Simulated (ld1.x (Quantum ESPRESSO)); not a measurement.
# Pseudopotential generation for indium (In): PAW, PBEsol, scalar-relativistic.

The input file (ld1.x (Quantum ESPRESSO) 7.5):

```
&input
   title='In', zed=49., rel=1, dft='PBESOL', iswitch=3,
   config='[Kr] 4d10 5s2 5p1',
   nld=3, rlderiv=2.35, eminld=-3.0, emaxld=5.0, deld=0.02
 /
 &inputp
   pseudotype=3, lpaw=.true., tm=.true., lloc=-1, rcloc=2.15,
   nlcc=.true., new_core_ps=.true., rcore=1.30,
   which_augfun='BESSEL', rmatch_augfun=1.25,
   file_pseudopw='In.UPF', file_wfcaegen='ae.wfc', file_wfcncgen='nc.wfc', file_beta='beta', file_chi='chi', file_wfcusgen='us.wfc'
 /
6
5S  1  0   2.00   0.00  1.65  2.15  0.0
5S  1  0   0.00   0.80  1.65  2.15  0.0
5P  2  1   1.00   0.00  1.80  2.10  0.0
5P  2  1   0.00   0.90  1.80  2.10  0.0
4D  3  2  10.00   0.00  1.50  1.75  0.0
4D  3  2   0.00   3.85  1.50  1.75  0.0
 &test
   configts(1)='4d10 5s2 5p1'
 /
```

Command:

```bash
ld1.x < In.in > In.out
```

The program printed (shortened: banner, matrices, multipoles, cross overlaps and the repeated all-electron block are left out):

```
Program LD1 v.7.5
     --------------------------- All-electron run ----------------------------

     In
     scalar relativistic calculation

     atomic number is 49.00
     dft =PBESOL   lsd =0 sic =0 latt =0  beta=0.20 tr2=1.0E-14
     Exchange-correlation= PBESOL
                           (   1   4  10   8   0   0   0)
     mesh =1241 r(mesh) = 100.30140 a.u. xmin = -7.00 dx = 0.01250
     1 Ry =  13.60569312 eV, c = 137.03599908

     n l     nl                  e(Ry)          e(Ha)          e(eV)
     1 0     1S 1( 2.00)     -2038.8152     -1019.4076    -27739.4935
     2 0     2S 1( 2.00)      -305.2883      -152.6441     -4153.6584
     2 1     2P 1( 6.00)      -274.0597      -137.0298     -3728.7720
     3 0     3S 1( 2.00)       -57.9122       -28.9561      -787.9358
     3 1     3P 1( 6.00)       -47.6874       -23.8437      -648.8199
     4 0     4S 1( 2.00)        -8.7835        -4.3917      -119.5056
     4 1     4P 1( 6.00)        -5.7343        -2.8671       -78.0186
     3 2     3D 1(10.00)       -31.8022       -15.9011      -432.6907
     4 2     4D 1(10.00)        -1.3664        -0.6832       -18.5910
     5 0     5S 1( 2.00)        -0.6067        -0.3034        -8.2552
     5 1     5P 1( 1.00)        -0.1851        -0.0926        -2.5184

     final scf error:  8.1E-15 reached in  27 iterations

     Etot =  -11757.921599 Ry,   -5878.960800 Ha, -159974.673041 eV

     Ekin =   12254.582321 Ry,    6127.291161 Ha,  166732.086414 eV
     Encl =  -28435.918271 Ry,  -14217.959136 Ha, -386890.377672 eV
     Eh   =    4736.999629 Ry,    2368.499814 Ha,   64450.163273 eV
     Exc  =    -313.585278 Ry,    -156.792639 Ha,   -4266.545055 eV

     normalization and overlap integrals

     s(1S/1S) =  1.000000  <r> =   0.0297  <r2> =    0.0012  r(max) =   0.0192
     s(2S/2S) =  1.000000  <r> =   0.1286  <r2> =    0.0195  r(max) =   0.1090
     s(2P/2P) =  1.000000  <r> =   0.1122  <r2> =    0.0154  r(max) =   0.0870
     s(3S/3S) =  1.000000  <r> =   0.3488  <r2> =    0.1392  r(max) =   0.3153
     s(3P/3P) =  1.000000  <r> =   0.3473  <r2> =    0.1400  r(max) =   0.3075
     s(4S/4S) =  1.000000  <r> =   0.8479  <r2> =    0.8144  r(max) =   0.7658
     s(4P/4P) =  1.000000  <r> =   0.9219  <r2> =    0.9730  r(max) =   0.8152
     s(3D/3D) =  1.000000  <r> =   0.3245  <r2> =    0.1251  r(max) =   0.2581
     s(4D/4D) =  1.000000  <r> =   1.1839  <r2> =    1.6866  r(max) =   0.9354
     s(5S/5S) =  1.000000  <r> =   2.6031  <r2> =    7.7877  r(max) =   2.1612
     s(5P/5P) =  1.000000  <r> =   3.7012  <r2> =   16.2566  r(max) =   2.8453

     ------------------------ End of All-electron run ------------------------

     --------------------- Generating PAW atomic setup --------------------

      Generating local potential from pseudized AE potential:
      Matching radius rcloc =   2.1500

      Local pseudo, rcloc= 2.134 Estimated cut-off energy=     5.45 Ry

      Computing core charge for nlcc:

       r > 1.31 : true rho core
      Core charge pseudized with two Bessel functions
      Integrated core pseudo-charge :  10.99
      Wfc-us  5S rcutus= 2.134  Estimated cut-off energy=     9.72 Ry
      Wfc-us  5S rcutus= 2.134  Estimated cut-off energy=    12.04 Ry
      Wfc-us  5P rcutus= 2.082  Estimated cut-off energy=    16.23 Ry
      Wfc-us  5P rcutus= 2.082  Estimated cut-off energy=    17.51 Ry
      Wfc-us  4D rcutus= 1.747  Estimated cut-off energy=    38.88 Ry
      Wfc-us  4D rcutus= 1.747  Estimated cut-off energy=    33.54 Ry

     Required augmentation: BESSEL   radius:    1.250000
     Suggested rho cutoff for augmentation:  62.28 Ry

     Estimated PAW energy = -405.192081 Ryd

     ------------------- End of pseudopotential generation -------------------

     Computing logarithmic derivative in   2.34421
     Computing logarithmic derivative in   2.34421
     Computing the partial wave expansion
     R is outside the sphere for l=    0 j= 0.00
     R is outside the sphere for l=    0 j= 0.00
     R is outside the sphere for l=    1 j= 0.00
     R is outside the sphere for l=    1 j= 0.00
     R is outside the sphere for l=    2 j= 0.00
     R is outside the sphere for l=    2 j= 0.00

     ---------------------- Testing the pseudopotential ----------------------

     In
     scalar relativistic calculation

     atomic number is 49.00   valence charge is 13.00
     dft = SLA  PW   PSX  PSC   lsd =0 sic =0 latt =0  beta=0.20 tr2=1.0E-14
     mesh =1241 r(mesh) = 100.30140 xmin = -7.00 dx = 0.01250

     n l     nl             e AE (Ry)        e PS (Ry)    De AE-PS (Ry)
     3 2     4D   1(10.00)       -1.36641       -1.36641        0.00000
     1 0     5S   1( 2.00)       -0.60675       -0.60675        0.00000
     2 1     5P   1( 1.00)       -0.18510       -0.18510       -0.00000

     eps = 8.2E-15  iter =  5

     Etot =  -11757.921599 Ry,   -5878.960800 Ha, -159974.673041 eV
     Etotps =  -405.192033 Ry,    -202.596016 Ha,   -5512.918457 eV

     Ekin =     220.856755 Ry,     110.428378 Ha,    3004.909234 eV
     Encl =    -415.724831 Ry,    -207.862415 Ha,   -5656.224470 eV
     Ehrt =     103.261299 Ry,      51.630649 Ha,    1404.941542 eV
     Ecxc =    -313.585256 Ry,    -156.792628 Ha,   -4266.544763 eV
     (Ecc =     -20.610404 Ry,     -10.305202 Ha,    -280.418831 eV)

     ---------------------- End of pseudopotential test ----------------------
```

Generation and configuration tests took about 1.9 s on one core of a shared server CPU.
